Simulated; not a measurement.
Results of a calculation; reference values are marked as such.
Pd3+, configuration [Ar] 3d10 4p6 4d7 5p2 (not the ground configuration). Level of theory: Dirac Kohn-Sham, Wu-Cohen GGA, spin-unpolarised, spherical densities, finite nucleus; open shells fill j = l - 1/2 first; Fermi nuclear charge, rms radius 4.5318 fm (a radial shooting solver on a logarithmic mesh with Libxc functionals).

Spin-orbit splittings of the eigenvalues, e(l+1/2) - e(l-1/2), with zeta = 2 splitting/(2l+1) and mean radii in bohr:

| shell | occ. | splitting (eV) | zeta (eV) | <r> j=l-1/2 | <r> j=l+1/2 |
|---|---|---|---|---|---|
| 2p | 6 | 159.5 | 106.3 | 0.1171 | 0.1221 |
| 3p | 6 | 27.84 | 18.56 | 0.3710 | 0.3817 |
| 3d | 10 | 5.556 | 2.222 | 0.3551 | 0.3585 |
| 4p | 6 | 4.940 | 3.293 | 0.9764 | 1.003 |
| 4d | 7 | 0.6947 | 0.2779 | 1.197 | 1.207 |
| 5p | 2 | 0.7532 | 0.5021 | 2.509 | 2.566 |

Time and hardware: the run behind this took 0.1 s (wall time) on one thread (processor not recorded).
